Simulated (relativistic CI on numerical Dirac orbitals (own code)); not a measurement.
**Electric-dipole lines of Am⁴⁺**

Calculated at this level of theory: Dirac-Coulomb-Breit CI, orbitals from a KLI potential per configuration, model QED (radiative potential, 1s self-energy scaled to tabulated hydrogen-like ionisation energies), valence Slater integrals scaled by 0.85, P86 correlation energy added to each configuration (own radial code, finite nucleus).

Configurations in the expansion (outside the closed core [Rn]): 5f5, 5f4 6d, 5f4 7s, 5f4 7p, 5f4 8s, 5f4 8p, 5f3 7s2. Levels of other configurations are missing.

```csv
λ vac (Å),Lower,Upper,A (s⁻¹),E lower (cm⁻¹),E upper (cm⁻¹)
1097.0,5f5 6H°_5/2 [1],5f4 6d 6H_5/2 [198],5.06e+07,0.0,91159.1
1121.6,5f5 6H°_5/2 [1],5f4 6d 6G_3/2 [194],2.07e+07,0.0,89156.9
1142.2,5f5 6H°_7/2 [2],5f4 6d 6I_9/2 [199],6.72e+07,3903.8,91454.8
1146.1,5f5 6H°_7/2 [2],5f4 6d 6H_5/2 [198],3.55e+07,3903.8,91159.1
1171.0,5f5 6H°_5/2 [1],5f4 6d 4G_5/2 [188],1.02e+08,0.0,85399.4
1176.7,5f5 6H°_7/2 [2],5f4 6d 6I_9/2 [193],2.50e+08,3903.8,88890.2
1187.6,5f5 6H°_9/2 [3],5f4 6d 2I_11/2 [200],3.18e+07,7439.6,91643.4
1187.9,5f5 6H°_5/2 [1],5f4 6d 6I_7/2 [185],3.20e+08,0.0,84184.2
1190.3,5f5 6H°_9/2 [3],5f4 6d 6I_9/2 [199],1.70e+07,7439.6,91454.8
1210.0,5f5 6F°_5/2 [4],5f4 6d 6H_5/2 [198],2.02e+07,8513.2,91159.1
1211.3,5f5 6F°_3/2 [5],5f4 6d 6H_5/2 [198],1.84e+07,8606.2,91159.1
1227.7,5f5 6H°_9/2 [3],5f4 6d 6I_9/2 [193],1.56e+07,7439.6,88890.2
1231.6,5f5 6F°_5/2 [4],5f4 6d 6G_7/2 [195],6.97e+07,8513.2,89706.7
1234.6,5f5 6H°_11/2 [7],5f4 6d 6I_9/2 [199],1.46e+07,10456.4,91454.8
1241.5,5f5 6F°_3/2 [5],5f4 6d 6G_3/2 [194],3.19e+07,8606.2,89156.9
1245.6,5f5 6H°_7/2 [2],5f4 6d 6I_7/2 [185],1.60e+07,3903.8,84184.2
1248.1,5f5 6F°_1/2 [6],5f4 6d 6G_3/2 [194],5.84e+07,9035.2,89156.9
1258.6,5f5 6F°_7/2 [8],5f4 6d 6I_9/2 [199],2.39e+07,12000.5,91454.8
1286.9,5f5 6F°_7/2 [8],5f4 6d 6G_7/2 [195],2.16e+07,12000.5,89706.7
1302.2,5f5 6F°_3/2 [5],5f4 6d 4G_5/2 [188],3.01e+07,8606.2,85399.4
```

Terms are leading LS components. Brackets give the number of a level in order of energy, since labels repeat. The list gives strong lines, with weight on those to low levels, without lines whose two gauges differ by over a factor of 2.5, among the lowest 200 of 2854 levels, so that lines to higher ones, which can be the strongest, are missing. Levels whose partners in the same complex of configurations lie outside the list can be far off, and so can their lines. Rates are taken at the computed energies, electric ones in the length gauge.

At this charge configurations can still be misplaced by up to about 7 % of their energy. Levels and lines within the n = 5 or 6 shells can be off by up to 10 % or somewhat more, and those that change n by about 2 %, since core polarisation is missing.

(1) From the table, what is the radiative lifetime of 5f4 6d 6H_5/2?

Answers

(1) The listed rates from this level add up to about 1.25e+08 s⁻¹, 97 % of its decay; with all channels τ = 7.80e-09 s.

LS names give the leading component of a level, which can be under half, so a name can repeat, a term be missing and a line seem to break the LS rules.

The run behind this needed 2.3 s on one thread (processor not recorded).
